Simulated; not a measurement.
`[CH3][Cd][CH3]` + `[F][Sn]([F])([F])[Br]` → `[CH3][Cd][Br]` + `[CH3][Sn]([F])([F])[F]`  (redistribution)

Calculated with an electronic-structure code (gas phase, PBE0-D4/def2-TZVP geometries, no zero-point term in ΔE). CCSD(T)/CBS is the MP2 limit (def2-TZVPP, def2-QZVPP) plus CCSD(T) − MP2 in def2-TZVPP, frozen cores. Functionals use def2-TZVPP. HSE06 is defined as in plane-wave codes. Elements past krypton have def2 core potentials. For Br, Cd, Sn outer-core shells are correlated without core-valence functions, which leaves a few kJ/mol of doubt a bond. Scalar relativity is left out up to krypton.

(1) Is it downhill or uphill in electronic energy at CCSD(T)/CBS, and by how much? (Best estimate.)

(2) What do these levels give: LDA (SPW92), PBE-D4, r2SCAN-D4, B97M-V, CAM-B3LYP-D4, ωB97M-V, r2SCAN, r2SCAN0, HSE06, LC-ωPBE, HF/def2-SVP, MP2/def2-SVP? (Best estimate.)

Largest T1 diagnostic among the species: 0.014.

## Answers

(1) Computed: Downhill: ΔE = -25.9 kcal/mol.

(2) Computed: LDA (SPW92) -23.3, PBE-D4 -23.5, r2SCAN-D4 -25.0, B97M-V -24.4, CAM-B3LYP-D4 -26.3, ωB97M-V -26.0, r2SCAN -25.0, r2SCAN0 -26.7, HSE06 -25.8, LC-ωPBE -26.4, HF/def2-SVP -33.8, MP2/def2-SVP -25.3 kcal/mol.

Leaving LDA and LC-ωPBE aside and taking each functional with its dispersion term where it has one, the values, not all of them listed here, spread over 4.9 kcal/mol, from BHLYP-D4 to revPBE-D4. From PBE to PBE0 (25 % exact exchange), in def2-TZVPP and without D4, ΔE moves by −2.1 kcal/mol. In def2-TZVPP, CCSD(T) changes the Hartree–Fock value by +6.8 kcal/mol (the triples alone add +1.2 kcal/mol) and MP2 changes it by +7.6 kcal/mol.

Wall times of runs on species here (5 to 9 atoms): revPBE-D4/def2-TZVPP single point (4 runs), 0.9 to 1.6 s each; CAM-B3LYP-D4/def2-TZVPP single point (4 runs), 1.4 to 3 s each; B97M-V/def2-TZVPP single point (4 runs), 4 to 6.5 s each; CCSD(T)/def2-TZVPP single point (4 runs), 50 s to 2.6 min each. They ran on 2 to 4 threads of Arm Neoverse V1 (where recorded). Some hosts were shared, so the times are rough. The program was a development build.
